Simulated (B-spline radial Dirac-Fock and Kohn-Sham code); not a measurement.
Fm⁷⁺: photoemission with 353 eV photons

System: fermium as Fm⁷⁺ in the configuration [Rn] 5f7.

Calculated with a radial atomic solver, using Dirac-Hartree-Slater photoionisation with all multipoles and Dirac-Fock thresholds. The asymmetry parameter β is from the dipole term alone. Kinetic energies are from the vacuum level. Open shells are spread statistically over j, without multiplet splitting.

The last column is dσ/dΩ = σ/(4π) · [1 + β P₂(cos θ)] at θ = 0° from the polarisation vector of linearly polarised light.

| subshell | electrons | binding (eV) | kinetic (eV) | σ (kb) | β | dσ/dΩ (kb/sr) |
| --- | --- | --- | --- | --- | --- | --- |
| 5d3/2 | 4 | 271.4 | 81.65 | 99.3 | -0.45 | 4.31 |
| 5d5/2 | 6 | 256.5 | 96.47 | 172 | -0.80 | 2.79 |
| 5f5/2 | 3 | 117.6 | 235.4 | 91.2 | -0.41 | 4.26 |
| 5f7/2 | 4 | 115.1 | 237.9 | 135 | -0.31 | 7.47 |
| 6s | 2 | 169.6 | 183.4 | 22.8 | 0.46 | 2.65 |
| 6p1/2 | 2 | 138.6 | 214.4 | 21.0 | 0.20 | 2.00 |
| 6p3/2 | 4 | 117.4 | 235.6 | 64.9 | -0.03 | 5.01 |

Branching ratios of the spin-orbit partners (statistical value in brackets): 5d 1.73 (1.50), 5f 1.48 (1.33), 6p 3.09 (2.00).

Run: 8.9 s of CPU time on 1 thread of Neoverse-N1 (shared host), peak memory 0.40 GiB.
